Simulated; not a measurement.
The numbers below are computed, except where a source is named.
All-electron atom: Ds17+ in [Xe] 4f14 5d10 5f(5/2: 6, 7/2: 6) 6s1 6p(1/2: 2, 3/2: 0) (not the ground configuration).

Code: a radial shooting solver on a logarithmic mesh with Libxc functionals. Model: Dirac Kohn-Sham, BLYP, spin-unpolarised, spherical densities, finite nucleus; Fermi nuclear charge, rms radius 6.05 fm (estimated from 0.836 A^(1/3) + 0.57 fm).

Energy parts (eV):
total: -1223683.26
kinetic: 1712550.02
electron-nucleus: -3325681.56
Hartree: 407572.90
exchange-correlation: -18124.62

Orbitals (lengths in bohr, moments of r in powers of bohr; <r^-3> diverges for s and p1/2):
| orbital | occ. | eigenvalue (eV) | <r> | <r^2> | <r^-3> |
|---|---|---|---|---|---|
| 1s1/2 | 2 | -182546.7 | 0.01017 | 0.0001504 | - |
| 2s1/2 | 2 | -37023.04 | 0.04172 | 0.002141 | - |
| 2p1/2 | 2 | -36067.56 | 0.03252 | 0.001388 | - |
| 2p3/2 | 4 | -26280.42 | 0.04556 | 0.002536 | 69100 |
| 3s1/2 | 2 | -10106.72 | 0.1103 | 0.01411 | - |
| 3p1/2 | 2 | -9637.303 | 0.1021 | 0.01233 | - |
| 3p3/2 | 4 | -7281.170 | 0.1253 | 0.01830 | 18620 |
| 3d3/2 | 4 | -6539.902 | 0.1069 | 0.01342 | 3370 |
| 3d5/2 | 6 | -6127.759 | 0.1132 | 0.01494 | 2278 |
| 4s1/2 | 2 | -3087.789 | 0.2367 | 0.06350 | - |
| 4p1/2 | 2 | -2858.759 | 0.2322 | 0.06167 | - |
| 4p3/2 | 4 | -2191.931 | 0.2748 | 0.08585 | 5417 |
| 4d3/2 | 4 | -1833.608 | 0.2663 | 0.08173 | 956.2 |
| 4d5/2 | 6 | -1723.661 | 0.2778 | 0.08866 | 623.6 |
| 4f5/2 | 6 | -1252.937 | 0.2572 | 0.07639 | 168.7 |
| 4f7/2 | 8 | -1220.802 | 0.2626 | 0.07944 | 153.3 |
| 5s1/2 | 2 | -1022.875 | 0.4687 | 0.2459 | - |
| 5p1/2 | 2 | -921.2323 | 0.4766 | 0.2554 | - |
| 5p3/2 | 4 | -730.7191 | 0.5586 | 0.3499 | 1548 |
| 5d3/2 | 4 | -581.1308 | 0.5894 | 0.3927 | 248.2 |
| 5d5/2 | 6 | -553.1933 | 0.6130 | 0.4243 | 159.4 |
| 6s1/2 | 1 | -419.8682 | 0.9083 | 0.9142 | - |
| 6p1/2 | 2 | -380.1922 | 0.9496 | 1.001 | - |
| 5f5/2 | 6 | -375.0935 | 0.6900 | 0.5456 | 33.56 |
| 5f7/2 | 6 | -368.8713 | 0.7024 | 0.5649 | 30.23 |
| 6p3/2 | 0 | -328.1687 | 1.091 | 1.318 | 433.9 |

The highest occupied level is 5f7/2 at -368.87 eV. The electron density at the nucleus is 2.917e+07 e/bohr^3. The density falls to 0.001 e/bohr^3 at r = 1.97 bohr.

Run time: the calculation behind this took 0.44 s of wall time on one thread (processor not recorded).
